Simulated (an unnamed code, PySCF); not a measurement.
prop-1-ynylcyclopropane (C₆H₈), SMILES CC#CC1CC1.

Geometry optimised at B3LYP-D3(BJ)/def2-SVP.

Vertical ionisation energy (IE) and electron affinity (EA) in eV. Rows of orbital energies are one-electron estimates. Where ΔSCF, EOM or ADC give a negative EA the extra electron is unbound and the value depends on the basis.

```csv
level,IE,EA
"−ε(HOMO), −ε(LUMO), r2SCAN/def2-TZVP (PySCF)",___,___
"−ε(HOMO), −ε(LUMO), PBE/def2-TZVP (PySCF)",5.56,-0.17
"ΔSCF, ωB97X-V/def2-SVPD (unnamed code), final states of multiplicity 2 and 2",8.90,-2.25
"ΔSCF, PBE/def2-SVPD (unnamed code), final states of multiplicity 2 and 2",8.58,-1.61
```

Problem. What belongs in the gaps? (The exact figures need the calculation; the answer reports its results.)

Solution. 
- −ε(HOMO), −ε(LUMO), r2SCAN/def2-TZVP (PySCF), IE: 5.73
- −ε(HOMO), −ε(LUMO), r2SCAN/def2-TZVP (PySCF), EA: -0.55

Problem. What vertical singlet–triplet gap does ΔSCF give with ωB97X-V/def2-SVPD (unnamed code) and with PBE/def2-SVPD (unnamed code)? (The exact figures need the calculation; the answer reports its results.)

Solution. 5.63 and 5.25 eV (triplet above singlet where positive).
